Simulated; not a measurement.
Trend from Hf3+ to Rn3+: ionisation energy by Delta-SCF between NIST ground configurations, and size. All-electron calculation, Dirac Kohn-Sham, PBE, spin-unpolarised, spherical densities, finite nucleus; open shells fill j = l - 1/2 first; Fermi nuclear charge, rms radius of each element as measured or else 0.836 A^(1/3) + 0.57 fm. Program: a radial shooting solver on a logarithmic mesh with Libxc functionals.

| species | configuration | configuration of the ion | IE (eV) | NIST (eV) | kind | -e(HOMO) (eV) | outermost | <r> outermost (bohr) |
|---|---|---|---|---|---|---|---|---|
| Hf3+ | [Xe] 4f14 5d1 | [Xe] 4f14 | 33.246 | 33.37 | semi-emp. | 27.448 (5d3/2) | 5d3/2 | 1.92 |
| Ta3+ | [Xe] 4f14 5d2 | [Xe] 4f14 5d1 | 35.434 | 35 | theory | 29.449 (5d3/2) | 5d3/2 | 1.82 |
| W3+ | [Xe] 4f14 5d3 | [Xe] 4f14 5d2 | 37.607 | 38.2 | semi-emp. | 31.430 (5d3/2) | 5d3/2 | 1.74 |
| Re3+ | [Xe] 4f14 5d4 | [Xe] 4f14 5d3 | 39.759 | 39 | theory | 33.387 (5d3/2) | 5d3/2 | 1.66 |
| Os3+ | [Xe] 4f14 5d5 | [Xe] 4f14 5d4 | 40.628 | 41 | theory | 34.192 (5d5/2) | 5d5/2 | 1.63 |
| Ir3+ | [Xe] 4f14 5d6 | [Xe] 4f14 5d5 | 42.701 | 40 | theory | 36.068 (5d5/2) | 5d5/2 | 1.57 |
| Pt3+ | [Xe] 4f14 5d7 | [Xe] 4f14 5d6 | 44.750 | 43 | theory | 37.921 (5d5/2) | 5d5/2 | 1.51 |
| Au3+ | [Xe] 4f14 5d8 | [Xe] 4f14 5d7 | 46.780 | 45 | theory | 39.755 (5d5/2) | 5d5/2 | 1.46 |
| Hg3+ | [Xe] 4f14 5d9 | [Xe] 4f14 5d8 | 48.793 | 48.6 | exp. | 41.574 (5d5/2) | 5d5/2 | 1.41 |
| Tl3+ | [Xe] 4f14 5d10 | [Xe] 4f14 5d9 | 50.792 | 51.14 | exp. | 43.381 (5d5/2) | 5d5/2 | 1.36 |
| Pb3+ | [Xe] 4f14 5d10 6s1 | [Xe] 4f14 5d10 | 42.674 | 42.333 | exp. | 37.452 (6s1/2) | 6s1/2 | 2.10 |
| Bi3+ | [Hg] | [Xe] 4f14 5d10 6s1 | 45.372 | 45.4 | exp. | 39.954 (6s1/2) | 6s1/2 | 2.02 |
| Po3+ | [Hg] 6p1 | [Hg] | 37.308 | 36 | theory | 32.351 (6p1/2) | 6p1/2 | 2.21 |
| At3+ | [Hg] 6p2 | [Hg] 6p1 | 39.900 | 39.650 | semi-emp. | 34.741 (6p1/2) | 6p1/2 | 2.12 |
| Rn3+ | [Hg] 6p3 | [Hg] 6p2 | 37.721 | 37 | theory | 32.834 (6p3/2) | 6p3/2 | 2.23 |

Reference values: NIST Atomic Spectra Database (exp. = measured, semi-emp. = semi-empirical, theory = theoretical value adopted there). Spin polarisation and multiplet splitting are left out, so open shells lie too high by an amount that depends on their filling.

Beside tabulated values, note that spin-unpolarised runs miss the spin-polarisation part of the exchange energy of open shells.

Run times: 30 timed runs behind this took 0.17 to 0.21 s of wall time each (median 0.18 s), on one thread (processor not recorded).
